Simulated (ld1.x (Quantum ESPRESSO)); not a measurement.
Logarithmic derivatives: Pa, PAW

- Element: protactinium
- Generator: ld1.x (Quantum ESPRESSO) 7.5
- Type: PAW
- Functional: PBEsol
- Relativity: scalar-relativistic
- Frozen core: [Xe] 4f14 5d10
- Valence charge: 13
- Reference configuration: 5f2 6s2 6p6 6d1 7s2 7p0
- Partial waves: 6s (bound): rcut 2.30, rcutus 2.80 bohr; 7s (bound): rcut 2.30, rcutus 2.80 bohr; 6p (bound): rcut 3.45, rcutus 3.70 bohr; 7p (bound, empty): rcut 3.45, rcutus 3.70 bohr; 6d (bound): rcut 3.20, rcutus 4.10 bohr; 6d channel at 4.05 Ry: rcut 3.20, rcutus 4.10 bohr; 5f (bound): rcut 1.35, rcutus 1.85 bohr; 5f channel at 3.1 Ry: rcut 1.35, rcutus 1.85 bohr
- Local potential: all-electron potential smoothed inside 1.75 bohr (lloc = -2)
- Core correction: a·sin(br)/r model core, default radius (core density twice the valence density)
- Augmentation charge: GAUSS, radius 1.30 bohr

The phase is arctan(r·u′/u) with u = r·R(r), unwrapped; energies in Ry, scanned from -5 to 5 Ry. A pole is an energy at which the radial function vanishes at the test radius. The pseudo phase is shifted by a multiple of π to meet the all-electron one at the reference energy, and phase errors are pseudo minus all-electron; the curves can meet again beyond the range given. Levels narrower than the energy grid can be missing from the lists of poles.

| channel | radius (bohr) | reference energy (Ry) | poles, all-electron | poles, pseudo | unbroken range about the reference energy with phases within 0.05 rad | phase error 1 Ry above the reference energy (rad) |
| --- | --- | --- | --- | --- | --- | --- |
| s | 4.46 | -0.31 | 0.23, 3.33 | 0.23, 2.05, 3.63 | below 1.3 | -0.002 |
| p | 4.46 | -0.08 | -1.63, 1.00, 4.42 | -1.63, -1.47, 0.83, 4.36 | -1.3 to 0.9 | -0.051 |
| d | 4.46 | -0.18 | 0.03, 2.33 | 0.03, 2.27 | below 0.8 | -0.076 |
| f | 4.46 | -0.17 | -0.15, 1.64, 4.43 | -0.15, 1.64, 4.43 | the whole range | +0.000 |

The ghost test of this file was not conclusive. Its overlap operator is not positive definite in a basis up to 400 Ry (lowest eigenvalue p -0.33), so the file is unfit for use: the generalised eigenproblem breaks down once the basis is large enough, and its test numbers describe a broken file.

Phases in the d channel:

```tsv
E (Ry)	all-electron	pseudo
-5.00	1.469	1.469
-4.74	1.467	1.467
-4.48	1.464	1.464
-4.22	1.460	1.460
-3.96	1.456	1.456
-3.70	1.452	1.452
-3.44	1.448	1.448
-3.18	1.443	1.443
-2.92	1.437	1.437
-2.66	1.430	1.430
-2.40	1.422	1.422
-2.14	1.413	1.413
-1.88	1.401	1.401
-1.62	1.386	1.386
-1.36	1.367	1.367
-1.10	1.338	1.338
-0.84	1.292	1.292
-0.58	1.191	1.190
-0.32	0.660	0.659
-0.06	-1.441	-1.442
0.20	-1.699	-1.701
0.46	-1.846	-1.854
0.72	-2.096	-2.132
0.98	-3.027	-3.218
1.24	-4.190	-4.258
1.50	-4.483	-4.510
1.76	-4.596	-4.612
2.02	-4.660	-4.671
2.28	-4.704	-4.713
2.54	-4.741	-4.749
2.80	-4.777	-4.785
3.06	-4.819	-4.826
3.32	-4.878	-4.885
3.58	-4.984	-4.991
3.84	-5.288	-5.295
4.10	-6.693	-6.694
4.36	-7.477	-7.486
4.62	-7.654	-7.666
4.88	-7.729	-7.744
```

Cost: the run behind this took 4.8 s on one thread (processor not recorded).
